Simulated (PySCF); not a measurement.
## Computed properties of B(Cl)3(OH2) (BCl₃H₂O), SMILES ClB(Cl)Cl.O (of its parts, which are bonded in the computed structure), neutral, multiplicity 1

B(Cl)3(OH2) (BCl3H2O), SMILES ClB(Cl)Cl.O (of its parts, which are bonded in the computed structure), neutral, multiplicity 1. Geometry: ωB97X-D3(BJ)/def2-SVP. The structure was generated by enumeration; whether it is a known compound was not checked. Other conformers were not sampled. All values are computed for the isolated molecule unless a solvent is named; none is compared with measurement here.

**Structure.** The optimised structure has Cs symmetry. All 15 harmonic modes at ωB97X-D3(BJ)/def2-SVP (PySCF) are real, so it is a minimum.

**Vibrations.** The strongest infrared lines (harmonic, unscaled, degenerate partners summed) lie at 940 cm⁻¹ (401 km/mol, B 77 %, H 11 %, Cl 10 %), 675 cm⁻¹ (270 km/mol, H 70 %, O 15 %, B 9 %), 3824 cm⁻¹ (212 km/mol, H 92 %). The softest mode is at 123 cm⁻¹ and the zero-point energy is 21.4 kcal/mol.

**Electronic structure.** r2SCAN/def2-TZVP (PySCF) places the frontier levels at -7.29 and -0.73 eV, a gap of 6.56 eV, and gives a dipole moment of 4.70 D and a mean polarisability of 56.3 bohr³. PBE/def2-TZVP (PySCF) at the same geometry gives -6.93 and -1.37 eV, so its gap is 1.00 eV narrower. An orbital gap is neither the optical nor the fundamental gap.

**Excitations.** TDA-B3LYP/def2-SVPD (PySCF) has S1 at 6.08 eV (204 nm, f = 0.000, dark); the most intense of the 10 singlets computed lies at 7.52 eV (f = 0.17). T1 (TDA) is at 6.04 eV, 0.04 eV under S1. TDA-PBE/def2-SVPD (PySCF) puts S1 at 5.37 eV. No vertical singlet excitation falls in the visible range (under 3.1 eV).

**NMR.** GIAO shifts at KT2/pcSseg-1 (PySCF) (non-relativistic, atoms alike by connectivity averaged): ¹H at 4.4 ppm against TMS; ¹¹B at 3.8 ppm against BF3. Without spin–orbit terms, shifts of atoms bonded to Cl or Br come out too high.
